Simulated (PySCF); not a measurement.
Several orderings of computed values.

Species are written as SMILES; each is one conformer at its optimised geometry, gas phase, non-relativistic unless stated; the electronic structure was computed with PySCF and density fitting.

The conformers computed, where there is a choice (atom-mapped SMILES and torsion angles):
- `[CH2:1]=[CH:2][c:3]1[cH:4][n:5][n:6][c:7]([Cl:8])[n:9]1`: C1–C2–C3–C4 180°
- `[CH3:1][SiH2:2][Si:3]([F:4])([F:5])[PH2:6]`: C1–Si2–Si3–F4 -160°, H–P6–Si3–Si2 47°, H–P6–Si3–Si2 -46°
- `[F:1][C:2]([F:3])([SiH3:4])[SiH2:5][PH2:6]`: F1–C2–Si5–P6 173°, H–P6–Si5–C2 -165°, H–P6–Si5–C2 -72°
- `[H]/[N:4]=[CH:3]\[CH2:2][CH2:1]`: C1–C2–C3–N4 -118°
- `[OH:1][CH2:2][CH2:3][Cl:4]`: O1–C2–C3–Cl4 61°, H–O1–C2–C3 -55°
- `[H]/[N:1]=[CH:2]\[GaH2-:3][NH3+:4]`: N1–C2–Ga3–N4 98°
- `[H]/[N:4]=[C:3]\[CH2:2][CH3:1]`: C1–C2–C3–N4 0°

The conformers of `CC1=C(F)C[C@@H]2C[C@H]12` aren't listed.

(1) Rank by electronic spatial extent ⟨r²⟩ about the centre of nuclear charge, lowest first (wB97X-D/def2-SVPD at GFN2-xTB geometries).
A. `Fc1ccccc1C#P`
B. `C=CC1=NC(Cl)=NN=C1`
C. `[Si]([SiH2]C)(F)(P)F`
D. `FC(F)([SiH3])[SiH2]P`

(2) By how much do the two ends of that ranking differ?

(3) Rank by smallest rotational constant, highest first (PBE0-D3(BJ)/def2-SVP).
A. `OCCCl`
B. `C1C(S1)(F)F`
C. `[CH2]C/C=N\[H]` [radical]
D. `[Br][Zn-2]([Br])([Br])[Br]`

(4) By how much do the two ends of that ranking differ?

(5) Rank by dipole moment, lowest first (PBE0-D3(BJ)/def2-SVP).
A. `[H]/N=[C]\CC` [radical]
B. `[H]/N=C\C[CH2]` [radical]
C. `[H]/N=[CH]\[GaH2-][NH3+]`
D. `FC1(F)CS1`

(6) Rank by lowest triplet excitation (Tamm–Dancoff), lowest first (TDA wB97X-D/def2-SVPD at GFN2-xTB geometries).
A. `CC1=C(F)C[C@@H]2C[C@H]12`
B. `Fc1ccccc1C#P`
C. `C=CC1=NC(Cl)=NN=C1`
D. `C[SiH2][Si](F)(F)P`
E. `FC(F)([SiH3])[SiH2]P`

(7) Rank by HOMO energy, lowest first (wB97X-D/def2-SVPD at GFN2-xTB geometries).
A. `FC(F)([SiH3])[SiH2]P`
B. `C=Cc1cnnc(Cl)n1`
C. `CC1=C(F)C[C@@H]2C[C@H]12`
D. `C[SiH2][Si](F)(F)P`
E. `Fc1ccccc1C#P`

(8) By how much do the two ends of that ranking differ?

(9) Rank by lowest singlet excitation, lowest first (TDDFT wB97X-D/def2-SVPD at GFN2-xTB geometries).
A. `[SiH3]C([SiH2]P)(F)F`
B. `C[SiH2][Si](F)(F)P`
C. `Fc1ccccc1C#P`
D. `C=Cc1cnnc(Cl)n1`

(10) Give the two extremes of that set as wavelengths.

Results:

(1) D (1239 bohr²), C (1284 bohr²), B (1408 bohr²), A (1447 bohr²).

(2) By 208 bohr², between `Fc1ccccc1C#P` and `FC(F)([SiH3])[SiH2]P`.

(3) C (4.425 GHz), B (3.237 GHz), A (3.029 GHz), D (0.385 GHz).

(4) By 4.040 GHz, between `[H]/N=C\C[CH2]` [doublet state] and `[Br][Zn-2]([Br])([Br])[Br]`.

(5) D (1.87 D), B (2.16 D), A (2.81 D), C (5.91 D).

(6) C (2.43 eV), B (2.72 eV), A (4.31 eV), D (5.16 eV), E (5.86 eV).

(7) A (-9.65 eV), D (-9.50 eV), B (-9.14 eV), E (-8.54 eV), C (-8.20 eV).

(8) By 1.45 eV, between `CC1=C(F)C[C@@H]2C[C@H]12` and `FC(F)([SiH3])[SiH2]P`.

(9) D (3.06 eV), C (3.91 eV), B (5.92 eV), A (6.59 eV).

(10) `C=Cc1cnnc(Cl)n1`: 406 nm; `FC(F)([SiH3])[SiH2]P`: 188 nm.

Wall times: PBE0-D3(BJ)/def2-SVP geometry optimisation (6 runs, 5 to 11 atoms), 10 s to 7.8 min each; TDDFT wB97X-D/def2-SVPD (5 runs, 13 to 17 atoms), 33 to 98 s each. They ran on one thread of various AMD EPYC and Arm Neoverse processors (where recorded). Each time covers all that its run computed. Some hosts were shared with other jobs.
